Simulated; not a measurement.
Ideal-gas functions of C$_{2}$HBClF (`FC1=C(Cl)B1`) at 600 K and 1 bar, from a frequency run at PBE0-D4/def2-TZVP.

Molar mass 90.29 g/mol, point group Cs (symmetry number 1), electronic degeneracy 1, moments of inertia 54.027, 197.442, 251.47 u Å². Harmonic wavenumbers (cm⁻¹, unscaled): 194, 281, 461, 605, 652, 815, 822, 881, 1238, 1327, 1785, 2771.

Use S(trans) = R[1.5 ln M + 2.5 ln T − 1.1517]; rotational temperatures θ = 24.2544 K / I; S(rot) = R[ln(√π/σ · √(T³/θAθBθC)) + 1.5]; for each mode x = 1.438777 ν̃/T, S = R[x/(eˣ − 1) − ln(1 − e⁻ˣ)] and H = RT x/(eˣ − 1); 1 cm⁻¹ = 0.0119627 kJ/mol; R = 8.31446 J/(mol·K).

Task: By hand: the entropy, in J/(mol·K).

Result: Translation 179.6. Rotation: θ = 0.4489, 0.1228, 0.0965 K, giving 118.8. Vibration, mode by mode: 14.75, 11.75, 7.89, 5.91, 5.40, 3.95, 3.90, 3.49, 1.78, 1.50, 0.62, 0.08, in all 61.0. Electronic 0.0. Sum 359.4 J/(mol·K).

Task: By hand: H − E and G − E in kJ/mol, counted from the electronic energy.

Result: Zero-point energy ½ × 11832 × 0.0119627 = 70.8; thermal vibration 20.9; translation, rotation and pV give 4 RT = 20.0. H − E = 111.7 kJ/mol, and G − E = 111.7 − 600 × 359.4/1000 = -103.9 kJ/mol.

Vibration gives 17 % of the entropy.

Wall-clock times of runs on this molecule (6 atoms): PBE0-D4/def2-TZVP relaxation, 24 s; PBE0-D4/def2-TZVP vibrational analysis, 90 s. They ran on 2 threads of Arm Neoverse V1. The hosts were shared, and the program was a development build.
